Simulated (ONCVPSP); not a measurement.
Pseudopotential generation for W (Z = 74): ONCV, revPBE, non-relativistic.

```json
{
 "Element": "tungsten (W)",
 "Generator": "ONCVPSP 4.0.1",
 "Type": "optimised norm-conserving Vanderbilt (ONCV)",
 "Functional": "revPBE",
 "Relativity": "non-relativistic",
 "Frozen core": "[Kr] 4d10",
 "Valence charge": "28",
 "Reference configuration": "4f14 5s2 5p6 5d4 6s1 (charge +1)",
 "Partial waves": "5s+6s: rc 1.95 bohr, ncon 5, nbas 8, qcut 7.8 1/bohr, 2 projectors; 5p: rc 1.80 bohr, ncon 4, nbas 7, qcut 6.9 1/bohr, 2 projectors, debl 3.4 Ha; 5d: rc 2.60 bohr, ncon 3, nbas 8, qcut 6.3 1/bohr, 3 projectors, debl 3.1 Ha; 4f: rc 0.55 bohr, ncon 3, nbas 6, qcut 22.8 1/bohr, 2 projectors, debl 2.5 Ha",
 "Local potential": "polynomial inside 0.40 bohr (lpopt 5, dvloc0 1 Ha)",
 "Core correction": "Teter function, fcfact 3.5, rcfact 1.35"
}
```

All-electron outer shells of the reference configuration (revPBE, non-relativistic, ld1.x):

```tsv
shell	level (eV)	outermost node (bohr)	outermost maximum (bohr)
4d	-248.78	0.22	0.45
5s	-72.06	0.58	1.05
4f	-48.90	–	0.42
5p	-47.80	0.59	1.13
5d	-12.65	0.63	1.47
6s	-10.56	1.40	2.81
```

Question: Does the generator finish with these settings?

Answer: Yes, a potential is produced and its reference levels are reproduced.

Question: Does the potential have ghost states?

Answer: Ghosts flagged at negative energy: s at -2503.1 eV, s at -345.0 eV, p at -1151.5 eV; GHOST(+) flagged for d at 124.8 eV, p at 192.7 eV. A true bound ghost makes a file unfit for plane-wave use.

Question: Tests: 4f14 5s2 5p6 5d4 6s2; 4f14 5s2 5p6 5d4 6s0; 4f14 5s2 5p6 5d3 6s0; 4f14 5s2 5p6 5d5 6s1. Which has the largest error in its energy relative to the reference configuration, and how large is it?

Answer: 4f14 5s2 5p6 5d3 6s0, with +8.5 meV (all-electron minus pseudo) on +39.81 eV.

The ONCVPSP run behind this needed 6.2 s on one thread (processor not recorded).
